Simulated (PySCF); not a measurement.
**Magnetisability: `InChI=1S/C7H4F2O/c1-4-5(3-10)2-6(8)7(4)9/h2-3H,1H2`**

Cartesian coordinates in Å; atom numbers follow the order of the lines, from 1:
```xyz
14

C    -0.6237    1.4556    1.2636
C     0.0425    0.5375    0.5570
C    -0.4775   -0.3400   -0.5043
C    -1.8441   -0.3677   -0.9851
O    -2.7507    0.3241   -0.5872
C     0.5518   -1.1171   -0.9492
C     1.7419   -0.7836   -0.2157
F     2.9172   -1.3766   -0.4255
C     1.4552    0.1938    0.6786
F     2.2739    0.7835    1.5472
H    -1.6722    1.6248    1.0855
H    -0.1305    2.0425    2.0215
H    -2.0044   -1.1111   -1.7897
H     0.5200   -1.8661   -1.7189
```

Theory: GIAO CAM-B3LYP/pcSseg-1 magnetisability, rotational g tensor and spin-rotation constants, non-relativistic, gas phase (PySCF). Geometry: GFN2-xTB.

How diamagnetic is it, and how anisotropic?

Isotropic -999 × 10⁻³⁰ J/T², or -60.1 × 10⁻⁶ cm³/mol; principal values -1410, -844, -742 × 10⁻³⁰ J/T², anisotropy 623 × 10⁻³⁰ J/T² (root of half the summed squared differences of the principal values). The susceptibility is in cgs units.

Split it along the inertial axes a, b, c into diamagnetic and paramagnetic parts about the centre of mass, with the quadrupole moment.


```
axis  χ (10⁻⁶ cm³/mol)  diamagnetic (10⁻⁶ cm³/mol)  paramagnetic (10⁻⁶ cm³/mol)  summed x² of all electrons (Å²)  quadrupole Θ (D Å)
   a             -48.7                      -573.0                        524.3                            265.9              -18.57
   b             -46.8                     -1178.2                       1131.4                            123.3              +16.16
   c             -84.9                     -1651.0                       1566.1                             11.8               +2.41
```
Anisotropies 2χaa − χbb − χcc = +34.3 and 2χbb − χaa − χcc = +40.0 × 10⁻⁶ cm³/mol. Θ is traceless in Buckingham's convention.

And the rotational g tensor?


| axis | rotational constant (GHz) | g | nuclear part | electronic part |
| --- | --- | --- | --- | --- |
| a | 2.4224 | -0.0494 | 0.5473 | -0.5966 |
| b | 1.0083 | -0.0311 | 0.5048 | -0.5359 |
| c | 0.7119 | -0.0065 | 0.5173 | -0.5238 |

Asymmetric top; isotopes 12C, 19F, 1H, 16O; no vibrational averaging.

Run time: the PySCF run behind this (14 atoms in its input) needed 76 s of wall time on one thread of Arm Neoverse V1, with a peak memory of 1 GiB. The host was shared with other jobs, which can slow a run.
